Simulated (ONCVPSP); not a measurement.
As: ONCV pseudisation with LDA (Perdew-Wang 92), scalar-relativistic reference atom.

Input for ONCVPSP 4.0.1:

```
# ATOM AND REFERENCE CONFIGURATION
# atsym  z   nc   nv     iexc    psfile
  As 33.00    6    2  -001012      upf
#
#   n    l    f
    1    0    2.00
    2    0    2.00
    2    1    6.00
    3    0    2.00
    3    1    6.00
    3    2   10.00
    4    0    2.00
    4    1    2.00
#
# PSEUDOPOTENTIAL AND OPTIMIZATION
# lmax
    2
#
#   l,   rc,      ep,       ncon, nbas, qcut
    0    1.40    0.00    4    9    5.40
    1    1.95    0.00    3    8    4.40
    2    1.90    0.18    4    7    5.50
#
# LOCAL POTENTIAL
# lloc, lpopt,  rc(5),   dvloc0
    4    2    0.90    0.00
#
# VANDERBILT-KLEINMAN-BYLANDER PROJECTORs
# l, nproj, debl
    0    2    1.50
    1    3    2.30
    2    3    3.40
#
# MODEL CORE CHARGE
# icmod, fcfact, rcfact
    0    0.00    0.00
#
# LOG DERIVATIVE ANALYSIS
# epsh1, epsh2, depsh
   -2.00    5.00    0.02
#
# OUTPUT GRID
# rlmax, drl
    6.00    0.01
#
# TEST CONFIGURATIONS
# ncnf
    4
# nvcnf
#   n    l    f
    2
    4    0    2.00
    4    1    3.00
#
    2
    4    0    2.00
    4    1    1.00
#
    2
    4    0    2.00
    4    1    0.00
#
    2
    4    0    1.00
    4    1    0.00
#
```

Command:

```bash
oncvpsp.x < As.dat > As.out
```

The program printed (shortened: citation, most of the input echo, consistency checks and plot data are left out):

```
ONCVPSP  (Optimized Norm-Conservinng Vanderbilt PSeudopotential)
scalar-relativistic version 4.0.1

#   n    l    f        energy (Ha)
    1    0    2.00    -4.3028678E+02
    2    0    2.00    -5.4909820E+01
    2    1    6.00    -4.8245244E+01
    3    0    2.00    -7.3244499E+00
    3    1    6.00    -5.2633250E+00
    3    2   10.00    -1.8624629E+00
    4    0    2.00    -8.6744625E-01
    4    1    2.00    -4.9755423E-01

Reference configufation results
  iterations    22
  all-electron total energy (Ha)   -2.25741097D+03

Begin loop to  construct optimized pseudo wave functions
and semi-local pseudopoentials for all angular momenta

   Wellstate for l =  0  n =  5
     eigenvalue =   0.6326
     asymptotic potential =   1.1326
     half-point radius =  2.8093

Calculating optimized projector #   1

 for l=   0

    Fraction of norm inside rc  0.249219
    Optimizing pswf for qcut=   5.39 a_B^-1,  ecut=  14.55 Ha
    Residual kinetic energy error=  1.59D-04 Ha

    Energy error per electron        Cutoff
         Ha          eV             Ha
         0.01000     0.27211        7.50
         0.00100     0.02721       10.51
         0.00010     0.00272       45.33
         0.00001     0.00027      120.22

Calculating optimized projector #   2

 for l=   0

    Fraction of norm inside rc  0.113825
    Optimizing pswf for qcut=   5.39 a_B^-1,  ecut=  14.55 Ha
    Residual kinetic energy error=  7.69D-04 Ha

    Energy error per electron        Cutoff
         Ha          eV             Ha
         0.01000     0.27211        9.75
         0.00100     0.02721       14.05
         0.00010     0.00272       21.06
         0.00001     0.00027      149.06

   Wellstate for l =  1  n =  6
     eigenvalue =   1.8024
     asymptotic potential =   2.3024
     half-point radius =  3.8550

   Wellstate for l =  1  n =  7
     eigenvalue =   4.1024
     asymptotic potential =   4.6024
     half-point radius =  3.6074

Calculating optimized projector #   1

 for l=   1

    Fraction of norm inside rc  0.389072
    Optimizing pswf for qcut=   4.40 a_B^-1,  ecut=   9.67 Ha
    Residual kinetic energy error=  1.22D-04 Ha

    Energy error per electron        Cutoff
         Ha          eV             Ha
         0.01000     0.27211        2.53
         0.00100     0.02721        6.37
         0.00010     0.00272       10.10
         0.00001     0.00027       56.61

Calculating optimized projector #   2

 for l=   1

    Fraction of norm inside rc  0.108020
    Optimizing pswf for qcut=   4.40 a_B^-1,  ecut=   9.67 Ha
    Residual kinetic energy error=  8.05D-04 Ha

    Energy error per electron        Cutoff
         Ha          eV             Ha
         0.01000     0.27211        5.41
         0.00100     0.02721        9.41
         0.00010     0.00272       20.83
         0.00001     0.00027       65.89

Calculating optimized projector #   3

 for l=   1

    Fraction of norm inside rc  0.098134
    Optimizing pswf for qcut=   4.40 a_B^-1,  ecut=   9.67 Ha
    Residual kinetic energy error=  1.49D-02 Ha

    Energy error per electron        Cutoff
         Ha          eV             Ha
         0.01000     0.27211       10.18
         0.00100     0.02721       15.58
         0.00010     0.00272       46.73
         0.00001     0.00027       99.72

   Wellstate for l =  2  n =  4
     eigenvalue =   0.1800
     asymptotic potential =   0.6800
     half-point radius =  2.9968

   Wellstate for l =  2  n =  6
     eigenvalue =   3.5800
     asymptotic potential =   4.0800
     half-point radius =  3.2219

   Wellstate for l =  2  n =  7
     eigenvalue =   6.9800
     asymptotic potential =   7.4800
     half-point radius =  3.0455

Calculating optimized projector #   1

 for l=   2

    Fraction of norm inside rc  0.221052
    Optimizing pswf for qcut=   5.49 a_B^-1,  ecut=  15.08 Ha
    Residual kinetic energy error=  5.47D-04 Ha

    Energy error per electron        Cutoff
         Ha          eV             Ha
         0.01000     0.27211        6.37
         0.00100     0.02721       13.48
         0.00010     0.00272       41.06
         0.00001     0.00027       50.60

Calculating optimized projector #   2

 for l=   2

    Fraction of norm inside rc  0.137892
    Optimizing pswf for qcut=   5.49 a_B^-1,  ecut=  15.08 Ha
    Residual kinetic energy error=  5.74D-02 Ha

    Energy error per electron        Cutoff
         Ha          eV             Ha
         0.01000     0.27211       50.21
         0.00100     0.02721       63.80
         0.00010     0.00272       81.00
         0.00001     0.00027      113.13

Calculating optimized projector #   3

 for l=   2

    Fraction of norm inside rc  0.132378
    Optimizing pswf for qcut=   5.49 a_B^-1,  ecut=  15.08 Ha
    Residual kinetic energy error=  3.51D-01 Ha

    Energy error per electron        Cutoff
         Ha          eV             Ha
         0.01000     0.27211       50.96
         0.00100     0.02721       79.55
         0.00010     0.00272       90.61
         0.00001     0.00027      130.26

Construct Vanderbilt / Kleinmman-Bylander projectors

B matrix Hermiticity error, ll=   0
   1   2    1.0401E-04

  Orthonormal projector coefficients -1.6587E+01  4.1744E+00

B matrix Hermiticity error, ll=   1
   1   2   -1.2369E-04
   1   3    1.8913E-04
   2   3    1.0956E-04

  Orthonormal projector coefficients  7.7063E+00  1.8142E+00  4.1301E-01

B matrix Hermiticity error, ll=   2
   1   2   -1.8346E-04
   1   3    1.6378E-04
   2   3    2.1675E-04

  Orthonormal projector coefficients -5.7018E+01  3.8501E+00  1.0681E+00

Pseudoatom total energy   -5.846617

Diagnostic tests using Vanderbilt-Kleinman-Bylander pseudopotentials
  1 or more projectors used as specified by nproj input data

   l    rcore       rmatch      e in        delta e   norm test  slope test

   0   1.4053846   1.4480552  -0.8674463  -0.0000017   1.0000648   1.0000427
run_diag: lschvkbbe ERROR   2   1   0  60  6.32553754E-01  5.19298379E-01
   0   1.4053846   1.4480552   0.6325538  -0.1132554   0.1254647   0.1425527

   1   1.9529186   2.0122134  -0.4975542   0.0000323   1.0000610   1.0008169
   1   1.9529186   2.0122134   1.8024458   0.0000084   1.0001972   1.0001972
   1   1.9529186   2.0122134   4.1024458   0.0004088   1.0001913   1.0001913

   2   1.9067433   1.9646361   0.1800000   0.0000099   1.0001098   1.0001098
   2   1.9067433   1.9646361   3.5800000   0.0000185   1.0002894   1.0002894
   2   1.9067433   1.9646361   6.9800000   0.0001720   1.0002650   1.0002650

 Testing for bound ghosts
   n   l    E NL Schr. Eq   E Basis Diag.   E Cutoff

       0                      -11.141519    175.33  WARNING - GHOST(-)
   1   0       -0.867448       -0.854751    175.33

   2   1       -0.497522       -0.494034    103.22

       2                      -23.562074     94.08  WARNING - GHOST(-)
   3   2       -0.121223       -0.044353     94.08

 Testing for highly-localized positive-energy ghosts
       l    <radius>/rc     E Basis Diag.   E Cutoff

       1        0.884391        9.465345    103.22  WARNING - GHOST(+)

       2        0.417764       34.482379     94.08  WARNING - GHOST(+)

Test configuration 0

   n   l     f        eae           eps        diff
   1   0  2.0000 -430.28677626
   2   0  2.0000  -54.90982034
   2   1  6.0000  -48.24524438
   3   0  2.0000   -7.32444991
   3   1  6.0000   -5.26332498
   3   2 10.0000   -1.86246290
   4   0  2.0000   -0.86744625   -0.86744798   -1.73D-06
   4   1  2.0000   -0.49755423   -0.49752190    3.23D-05

    Total energies and differences
      AE_ref= -2.25741097D+03  AE_tst= -2.25741097D+03  dif=  0.00D+00
      PS_ref= -5.84661735D+00  PS_tst= -5.84661735D+00  dif=  3.55D-15
      PSP excitation error= -3.55D-15

Test configuration 1

   n   l     f        eae           eps        diff
   1   0  2.0000 -429.92225657
   2   0  2.0000  -54.54841014
   2   1  6.0000  -47.88340604
   3   0  2.0000   -6.96402218
   3   1  6.0000   -4.90296367
   3   2 10.0000   -1.50294942
   4   0  2.0000   -0.54020248   -0.54042727   -2.25D-04
   4   1  3.0000   -0.19630392   -0.19639011   -8.62D-05

    Total energies and differences
      AE_ref= -2.25741097D+03  AE_tst= -2.25775346D+03  dif= -3.42D-01
      PS_ref= -5.84661735D+00  PS_tst= -6.18920951D+00  dif= -3.43D-01
      PSP excitation error=  1.03D-04

Test configuration 2

   n   l     f        eae           eps        diff
   1   0  2.0000 -430.72294408
   2   0  2.0000  -55.33952573
   2   1  6.0000  -48.67580423
   3   0  2.0000   -7.75176822
   3   1  6.0000   -5.69045380
   3   2 10.0000   -2.28783193
   4   0  2.0000   -1.24119724   -1.24003271    1.16D-03
   4   1  1.0000   -0.84349485   -0.84274213    7.53D-04

    Total energies and differences
      AE_ref= -2.25741097D+03  AE_tst= -2.25674370D+03  dif=  6.67D-01
      PS_ref= -5.84661735D+00  PS_tst= -5.17956005D+00  dif=  6.67D-01
      PSP excitation error=  2.10D-04

Test configuration 3

   n   l     f        eae           eps        diff
   1   0  2.0000 -431.21917142
   2   0  2.0000  -55.82539495
   2   1  6.0000  -49.16302037
   3   0  2.0000   -8.23346340
   3   1  6.0000   -6.17179552
   3   2 10.0000   -2.76636308
   4   0  2.0000   -1.64859775   -1.64370171    4.90D-03

    Total energies and differences
      AE_ref= -2.25741097D+03  AE_tst= -2.25571341D+03  dif=  1.70D+00
      PS_ref= -5.84661735D+00  PS_tst= -4.15092389D+00  dif=  1.70D+00
      PSP excitation error=  1.86D-03

Test configuration 4

psatom: WARNING lschvkbb convergence error n,l,iter=   1   0  49
ea(ii),et,emin,emax -1.961760E+00 -1.987739E+00 -1.987739E+00 -1.987739E+00
run_config: WARNING for fully non-local PS atom, stg. 1
 WARNING no output for configuration 5
```

Note: ghosts flagged at negative energy: s at -303.2 eV, d at -641.2 eV; GHOST(+) flagged for p at 257.6 eV. A true bound ghost makes a file unfit for plane-wave use.

The run took about 4.7 s on one core of a shared server CPU.
